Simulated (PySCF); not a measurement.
B2(mu-H)2(H)4 (B₂H₆), SMILES B.B (of the two monomers; the molecule is their bridged dimer), neutral, multiplicity 1. Atoms are numbered in the order given.

```xyz
8

B      0.0000     0.0000     0.8791
B      0.0000     0.0000    -0.8791
H      0.9741     0.0000     0.0000
H      0.0000     1.0363     1.4565
H      0.0000    -1.0363     1.4565
H     -0.9741     0.0000     0.0000
H      0.0000     1.0363    -1.4565
H      0.0000    -1.0363    -1.4565
```
Charge 0, spin multiplicity 1.

Geometry: B3LYP-D3(BJ)/def2-TZVP. The isomer is the one that the SMILES or the coordinates give; other isomers of the formula were not compared.

Computed with PBE/def2-TZVPD (PySCF).

Mulliken values depend strongly on the basis, most of all with diffuse functions as here. Atomic charges (e):

```json
[
 {"atom": "B1", "meta-Löwdin": "___", "Mulliken": "-0.26"},
 {"atom": "B2", "meta-Löwdin": "___", "Mulliken": "-0.26"},
 {"atom": "H3", "meta-Löwdin": "___", "Mulliken": "0.22"},
 {"atom": "H4", "meta-Löwdin": "___", "Mulliken": "0.02"},
 {"atom": "H5", "meta-Löwdin": "___", "Mulliken": "0.02"},
 {"atom": "H6", "meta-Löwdin": "___", "Mulliken": "0.22"},
 {"atom": "H7", "meta-Löwdin": "___", "Mulliken": "0.02"},
 {"atom": "H8", "meta-Löwdin": "___", "Mulliken": "0.02"}
]
```

**Question.** Complete the blanks. (The exact figures need the calculation; the answer reports its results.)

**Answer.** 
- B1, meta-Löwdin: -0.25
- B2, meta-Löwdin: -0.25
- H3, meta-Löwdin: 0.18
- H4, meta-Löwdin: 0.04
- H5, meta-Löwdin: 0.04
- H6, meta-Löwdin: 0.18
- H7, meta-Löwdin: 0.04
- H8, meta-Löwdin: 0.04
